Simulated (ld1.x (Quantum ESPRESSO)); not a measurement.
# BLYP RRKJ dataset for curium, scalar-relativistic all-electron reference.

ld1.x (Quantum ESPRESSO) 7.5 input, shortened:

```
&input
   title='Cm', zed=96., rel=1, dft='BLYP', iswitch=3,
   config='[Rn] 5f7 6d1 7s1.75 7p0.25'
 /
 &inputp
   pseudotype=2, tm=.false., lloc=0,
   nlcc=.true.
 /
4
7P  2  1   0.25   0.00  3.60  3.60  0.0
6D  3  2   1.00   0.00  3.85  3.85  0.0
5F  4  3   7.00   0.00  1.50  1.50  0.0
7S  1  0   1.75   0.00  3.25  3.25  0.0
 &test
   configts(1)='5f7 6d1 7s1.75 7p0.25'
 /
```

Poles of the logarithmic derivatives, all-electron (AE) and pseudo (PS). s: poles at 0.2, 3.7 (AE) and 0.2, 2.9 (PS) Ry. p: poles at -1.9, 1.1, 4.9 (AE) and 0.9, 3.9 (PS) Ry. d: poles at 0.1, 2.6 (AE) and 0.1, 3.0 (PS) Ry. f: poles at 1.8, 4.9 (AE) and 2.3 (PS) Ry. Test radius 4.18 bohr.

- Cutoffs needed: 90 Ry and 120 Ry (the cutoffs (Ry, on a coarse ladder) from which the occupation-weighted sum of valence levels, in a spherical-Bessel basis at the reference potential, stays within 10 and 1 mRy of its value at 400 Ry)
- Ghost test: no extra level below or beside the all-electron valence levels (p, d, f, s tested) (spherical-Bessel basis up to 400 Ry, 20 bohr box)
- Largest excitation error: -1766 meV (all-electron minus pseudo) for 5f6 6d0 7s0 7p0, out of 7 test configurations

Cost: the run behind this took 2.9 s (wall time) on one thread (processor not recorded).
